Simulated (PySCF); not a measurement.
Here is a job for PySCF.
```python
from pyscf import gto, scf, dft, tdscf

mol = gto.M(
    atom='''
C    -1.125223   -0.865603   -0.007601
C    -0.075260    0.294943   -0.236456
C     1.340982   -0.409148   -0.223194
O    -0.190142    1.300498    0.578353
H    -0.985793   -1.289939    0.986460
H    -1.022085   -1.657890   -0.753981
H    -2.131986   -0.453801   -0.065047
H    -0.225543    0.578428   -1.355385
H     1.530336   -0.824244    0.766503
H     1.402378   -1.209161   -0.965924
H     2.110830    0.331475   -0.435948
''',
    basis='6-31g',
    charge=-1,
    spin=0,
    verbose=4,
)

mf = dft.RKS(mol)
mf.xc = 'm062x'
mf.kernel()
td = mf.TDDFT()
td.nstates = 5
td.kernel()
td.analyze()
```

Q: Estimate the lowest excitation energy found that PySCF with M062X/6-31G, TDDFT returns for this input.

A: 5.85 eV. This is the value in this basis only: 6-31G has no diffuse functions, and the state lies above the anion's electron detachment threshold, so it isn't a converged bound excitation.

Q: Predict the HOMO-LUMO gap from M062X/6-31G, TDDFT.

A: 8.67 eV. The LUMO is unbound and its energy is set by the small basis; diffuse functions would lower it and narrow the gap.

Q: Roughly what does it cost on one core?

A: very roughly 2.8 core-minutes.
